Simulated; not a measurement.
Reactions of C12H12Ge (`c1cc[c]([GeH2][c]2ccccc2)cc1`).

Calculated with an electronic-structure code (gas phase, PBE0-D4/def2-TZVP geometries, no zero-point term in ΔE). CCSD(T)/CBS adds triple-zeta CCSD(T) − MP2 to the extrapolated MP2 energy (def2 sets, frozen cores). This one scheme is used for every species. Double bonds are as drawn, so ΔE can hold a change between cis and trans. Functionals use def2-TZVPP. For Br, Ge outer-core shells are correlated without core-valence functions, which leaves a few kJ/mol of doubt a bond. Scalar relativity is left out up to krypton. One conformer a species, not always the lowest.

| reaction | CCSD(T)/CBS(def2) (kJ/mol) |
| --- | --- |
| `c1cc[c]([GeH2][c]2ccccc2)cc1` + `NN` → `NNc1ccccc1` + `[GeH3][c]1ccccc1` | 23 |
| `c1cc[c]([GeH2][c]2ccccc2)cc1` + `N=O` → `O=Nc1ccccc1` + `[GeH3][c]1ccccc1` | -2 |
| `c1cc[c]([GeH2][c]2ccccc2)cc1` + HBr → `[GeH3][c]1ccccc1` + `Brc1ccccc1` | 43 |
| `c1cc[c]([GeH2][c]2ccccc2)cc1` + `O=C(/C=C/O)C(F)(F)F` → `O=C(/C=C(\O)c1ccccc1)C(F)(F)F` + `[GeH3][c]1ccccc1` | ? |

Task: Fill in the missing values. (Estimate.)

Result: Computed: `c1cc[c]([GeH2][c]2ccccc2)cc1` + `O=C(/C=C/O)C(F)(F)F` → `O=C(/C=C(\O)c1ccccc1)C(F)(F)F` + `[GeH3][c]1ccccc1`: +16.9 kJ/mol.

Largest T1 diagnostic: 0.015, for `N=O`.

Wall times of runs on species here: PBE0-D4/def2-TZVP vibrational analysis (8 runs), 3.5 s to 10 min each. They ran on 2 to 4 threads of AMD EPYC 7R13 or Arm Neoverse V1 (where recorded), plus one NVIDIA H100 GPU for 4 of the runs. Some shared hosts and GPUs; development build.
